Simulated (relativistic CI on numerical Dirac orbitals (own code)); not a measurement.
Energy levels of Bh72+

Method of calculation: Dirac-Coulomb-Breit CI, KLI orbitals optimised for each configuration, model QED (radiative potential, 1s self-energy scaled to tabulated hydrogen-like ionisation energies), unscaled Slater integrals (own radial code, finite nucleus).

Configuration list (outside the closed core [Ar] 3d10): 4s2 4p5, 4s2 4p4 4d, 4s 4p6, 4s2 4p4 4f, 4s 4p5 4d, 4s 4p5 4f, 4s2 4p3 4d 4f, 4s 4p4 4d2, 4p6 4d, 4p6 4f, 4p5 4d2, 4p4 4d3, 4p4 4d2 4f. Double excitations out of closed p, d and f shells are left out; levels of such configurations are missing from the list, as are those of other unlisted configurations, and high levels can miss mixing partners.

The lowest level is 4s2 4p5 2P°_3/2, with 100 % of that term; Hund's rules for 4s2 4p5 give 2P° with J = 3/2, in agreement.

```
No.  Configuration  Term     J   E (eV)    %  Landé g      jj configuration (%)
  1        4s2 4p5   2P°   3/2    0.000  100    1.321             4p3/2^3 (100)
  2     4s2 4p4 4d    4D   3/2  270.801   33    1.180       4p3/2^2 4d3/2 (100)
  3     4s2 4p4 4d    4D   5/2  276.997   33    1.149        4p3/2^2 4d3/2 (99)
  4     4s2 4p4 4d    4P   1/2  277.394   52    1.775        4p3/2^2 4d3/2 (99)
  5     4s2 4p4 4d    2F   7/2  278.880   37    1.096       4p3/2^2 4d3/2 (100)
  6     4s2 4p4 4d    2D   3/2  294.867   67    0.818        4p3/2^2 4d3/2 (99)
  7     4s2 4p4 4d    2F   7/2  404.839   49    1.243       4p3/2^2 4d5/2 (100)
  8     4s2 4p4 4d    4F   9/2  406.619   67    1.248       4p3/2^2 4d5/2 (100)
  9     4s2 4p4 4d    2P   1/2  414.587   62    1.106        4p3/2^2 4d5/2 (99)
 10     4s2 4p4 4d    2D   5/2  429.150   56    1.203       4p3/2^2 4d5/2 (100)
 11     4s2 4p4 4d    2P   3/2  439.418   44    1.205        4p3/2^2 4d5/2 (99)
 12     4s2 4p4 4d    2D   5/2  445.627   63    1.194        4p3/2^2 4d5/2 (98)
 13        4s2 4p5   2P°   1/2  710.597   90    0.609        4p1/2 4p3/2^4 (90)
 14     4s2 4p4 4f   2F°   5/2  731.971   44    0.987       4p3/2^2 4f5/2 (100)
 15     4s2 4p4 4f   4D°   3/2  735.414   40    0.883        4p3/2^2 4f5/2 (99)
 16     4s2 4p4 4f   4F°   7/2  738.081   33    1.071        4p3/2^2 4f5/2 (97)
 17     4s2 4p4 4f   2G°   9/2  739.427   38    1.060       4p3/2^2 4f5/2 (100)
 18     4s2 4p4 4f   4D°   1/2  741.492   61    0.249        4p3/2^2 4f5/2 (91)
 19     4s2 4p4 4f   2F°   5/2  756.017   61    0.889        4p3/2^2 4f5/2 (97)
 20     4s2 4p4 4f   2G°   9/2  776.953   49    1.189       4p3/2^2 4f7/2 (100)
 21     4s2 4p4 4f   4G°  11/2  778.369   67    1.201       4p3/2^2 4f7/2 (100)
 22     4s2 4p4 4f   2D°   3/2  784.180   51    1.007        4p3/2^2 4f7/2 (99)
 23     4s2 4p4 4f   2F°   7/2  787.764   62    1.136        4p3/2^2 4f7/2 (97)
 24     4s2 4p4 4f   2D°   5/2  791.943   48    1.096        4p3/2^2 4f7/2 (97)
 25     4s2 4p4 4f   2F°   7/2  799.847   61    1.139       4p3/2^2 4f7/2 (100)
 26         4s 4p6    2S   1/2  921.296   88    1.972                   4s (88)
 27     4s2 4p4 4d    4D   1/2  975.123   79    0.187  4p1/2 4p3/2^3 4d3/2 (97)
 28     4s2 4p4 4d    4F   3/2  983.577   35    0.897  4p1/2 4p3/2^3 4d3/2 (97)
 29     4s2 4p4 4d    4F   5/2  988.236   47    0.962  4p1/2 4p3/2^3 4d3/2 (96)
 30     4s2 4p4 4d    2G   7/2  988.630   53    0.979  4p1/2 4p3/2^3 4d3/2 (89)
```

Energies count from the lowest computed level; ° marks odd parity. Filled j subshells are mostly left out of the jj labels.

The mean weight of the leading LS term, summed over parents, in these 30 levels is 56 %, and that of the leading jj configuration (from the same eigenvectors) 98 %, so jj coupling describes them better and the LS labels are nominal.

At this charge energies of transitions that change n are usually good to better than 1 %, and those within a shell (Δn = 0) to a few per cent.

LS names give the leading component of a level, which can be under half, so a name can repeat, a term be missing and a line seem to break the LS rules.

The calculation behind this took 2.4 s of wall time on one thread of Arm Neoverse N1. The host was shared with other jobs, which can slow a run.
